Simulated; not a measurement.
Reactions of CH$_{3}$FOSeSi, SMILES `OC1(F)[SiH2][Se]1`.

Calculated with an electronic-structure code (gas phase, PBE0-D4/def2-TZVP geometries, no zero-point term in ΔE). CBS: MP2 limit from def2 TZ/QZ plus the TZ coupled-cluster correction, frozen cores. This one scheme is used for every species, atoms too. Functionals use def2-TZVPP. No spin–orbit coupling; open shells (•) take unrestricted orbitals. Spin–orbit coupling would lower the free atoms: a little for C, F, O, Si; clearly for Se. Bonds to Se are less sure, by a few kJ/mol each and by 10 to 20 or more in all where they break to atoms, as the def2 sets lack core-valence functions. Scalar relativity is left out up to krypton. One conformer a species, not always the lowest.

```csv
reaction,PBE-D4 (kJ/mol),PBE0-D4 (kJ/mol),MP2/CBS(def2) (kJ/mol),CCSD(T)/CBS(def2) (kJ/mol)
`OC1(F)[SiH2][Se]1` + CH₄ → `CC1(O)[SiH2][Se]1` + H–F,-20,-27,-51,-40
`OC1(F)[SiH2][Se]1` + CH₄ → `CC1(F)[SiH2][Se]1` + H₂O,-13,-18,-36,-31
`OC1(F)[SiH2][Se]1` → `F[Si]1([SeH])CO1`,-234,-245,-275,-268
`OC1(F)[SiH2][Se]1` → `FC1O[SiH2][Se]1`,-124,-136,-147,-146
`OC1(F)[SiH2][Se]1` → `FC1([SeH])O[SiH2]1`,55,58,54,50
`OC1(F)[SiH2][Se]1` → C• + F• + 3 H• + O• + Se• + Si•,2824,2726,2818,2728
`OC1(F)[SiH2][Se]1` + H₂ → `FC1[SiH2][Se]1` + H₂O,-60,-69,-78,-78
```

Largest T1 diagnostic: 0.013, for `FC1([SeH])O[SiH2]1`.

Wall times of runs on species here (2 to 11 atoms): PBE0-D4/def2-TZVP vibrational analysis (7 runs), 0.15 s to 1.8 min each; CCSD(T)/def2-TZVPP single point (11 runs), 0.1 s to 5.8 min each. They ran on 2 to 4 threads of various AMD EPYC, Arm Neoverse and Intel Xeon processors (where recorded). Some hosts were shared, and the program was a development build.
